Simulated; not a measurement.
Input (wB97X/def2-TZVPD):

Input:
```yaml
crystal:
  periodic: [false, false, false]
  atoms:
    - {symbol: Cu, position_ang: [-0.00000000, -0.00000000, -1.68966090]}
    - {symbol: I, position_ang: [0.00000000, 0.00000000, 0.92453144]}
basis:
  gaussian:
    orbitals: def2-TZVPD
hamiltonian:
  xc: {name: wB97X}
```

Output:

```
WARN dft: RAYON_NUM_THREADS=1 ignored (pool sized by the plan → 1); use --threads N
Functional definition: wB97X
integrals: 0.06 GiB planned
981 factors; their error is unknown
integrals: 0.09 GiB planned
192 factors; integrals over basis functions are off by at most 8.8e-5 eV
mean field: 0.47 GiB planned
mean field evaluation 1: about -52741.5069 eV, gradient 6.3e1 eV
mean field evaluation 2: about -52720.4319 eV, gradient 1.9e2 eV
mean field evaluation 4: about -52745.0424 eV, gradient 2.7e0 eV
mean field evaluation 8: about -52745.0722 eV, gradient 1.8e-1 eV
mean field evaluation 16: about -52745.2878 eV, gradient 4.4e-4 eV
mean field -52745.28779700 eV, -1938.3535744995 hartree, gradient 2.7e-5 eV, S^2 0.000000; 0 other end points of the search recorded, 0 dependent functions left out
reference -52745.28776207 eV, -1938.3535732158 hartree; 27, 27 occupied and 80, 80 virtual orbitals, 981 factors
Total energy: -52745.28776207 eV, -1938.3535732158 hartree
```
